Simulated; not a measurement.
Cm13+, configuration [Hg] 5f1 6p2.

All-electron calculation, Dirac Kohn-Sham, exchange-only PBE, spin-unpolarised, spherical densities, finite nucleus; open shells fill j = l - 1/2 first; Fermi nuclear charge, rms radius 5.8153 fm. Program: a radial shooting solver on a logarithmic mesh with Libxc functionals.

Energy parts (hartree):
part                   energy
total             -31289.6854
kinetic            39220.7179
electron-nucleus  -80885.7837
Hartree            10879.1972
exchange            -503.8167

Orbitals (lengths in bohr, moments of r in powers of bohr; <r^-3> diverges for s and p1/2; r(max) is where P^2 peaks):
| orbital | occ. | eigenvalue (hartree) | r(max) | <r^-3> | <r> | small-component weight |
|---|---|---|---|---|---|---|
| 1s1/2 | 2 | -4725.592 | 0.007512 | - | 0.01281 | 1.41e-01 |
| 2s1/2 | 2 | -904.0616 | 0.04546 | - | 0.05291 | 3.34e-02 |
| 2p1/2 | 2 | -874.4514 | 0.03201 | - | 0.04254 | 3.37e-02 |
| 2p3/2 | 4 | -700.3017 | 0.04148 | 41290 | 0.05333 | 2.79e-02 |
| 3s1/2 | 2 | -237.7029 | 0.1286 | - | 0.1380 | 1.16e-02 |
| 3p1/2 | 2 | -223.9523 | 0.1186 | - | 0.1292 | 1.15e-02 |
| 3p3/2 | 4 | -183.3749 | 0.1373 | 10440 | 0.1486 | 9.85e-03 |
| 3d3/2 | 4 | -161.5045 | 0.1053 | 1865 | 0.1278 | 9.74e-03 |
| 3d5/2 | 6 | -153.4757 | 0.1102 | 1399 | 0.1334 | 9.33e-03 |
| 4s1/2 | 2 | -68.27474 | 0.2855 | - | 0.2985 | 4.27e-03 |
| 4p1/2 | 2 | -61.94714 | 0.2808 | - | 0.2959 | 4.18e-03 |
| 4p3/2 | 4 | -51.11890 | 0.3165 | 2826 | 0.3334 | 3.53e-03 |
| 4d3/2 | 4 | -41.03614 | 0.3035 | 478.9 | 0.3282 | 3.31e-03 |
| 4d5/2 | 6 | -39.07165 | 0.3136 | 348.9 | 0.3392 | 3.16e-03 |
| 4f5/2 | 6 | -25.80853 | 0.2637 | 88.69 | 0.3240 | 2.82e-03 |
| 4f7/2 | 8 | -25.27641 | 0.2681 | 82.54 | 0.3293 | 2.76e-03 |
| 5s1/2 | 2 | -21.76887 | 0.5845 | - | 0.6091 | 1.46e-03 |
| 5p1/2 | 2 | -19.19890 | 0.5979 | - | 0.6282 | 1.37e-03 |
| 5p3/2 | 4 | -16.41707 | 0.6681 | 729.6 | 0.7019 | 1.15e-03 |
| 5d3/2 | 4 | -12.57224 | 0.7087 | 108.5 | 0.7607 | 9.64e-04 |
| 5d5/2 | 6 | -12.13310 | 0.7300 | 78.62 | 0.7833 | 9.19e-04 |
| 6s1/2 | 2 | -9.06351 | 1.152 | - | 1.186 | 4.98e-04 |
| 6p1/2 | 2 | -8.10896 | 1.214 | - | 1.254 | 4.52e-04 |
| 5f5/2 | 1 | -7.74062 | 0.8353 | 14.28 | 0.9392 | 6.29e-04 |
| 5f7/2 | 0 | -7.65698 | 0.8466 | 13.28 | 0.9509 | 6.15e-04 |
| 6p3/2 | 0 | -7.33867 | 1.340 | 206.7 | 1.376 | 3.92e-04 |

The highest occupied level is 5f5/2 at -210.63 eV. For comparison, the ionisation energy in NIST's Atomic Spectra Database is 235 eV (theoretical). In exact Kohn-Sham theory the highest level is minus the ionisation energy, but local and semilocal functionals leave it too shallow, through self-interaction and a potential that decays too fast; potentials with the right tail come closer. Summed over all electrons, <r^2> = 22.65 bohr^2, which gives a Langevin (diamagnetic) susceptibility term of -17.9 x 10^-6 cm^3/mol. The density falls to 0.001 e/bohr^3 at r = 2.41 bohr.

Beside tabulated values, note that spin-unpolarised runs miss the spin-polarisation part of the exchange energy of open shells.

The calculation behind this took 0.17 s of wall time on one thread (processor not recorded).
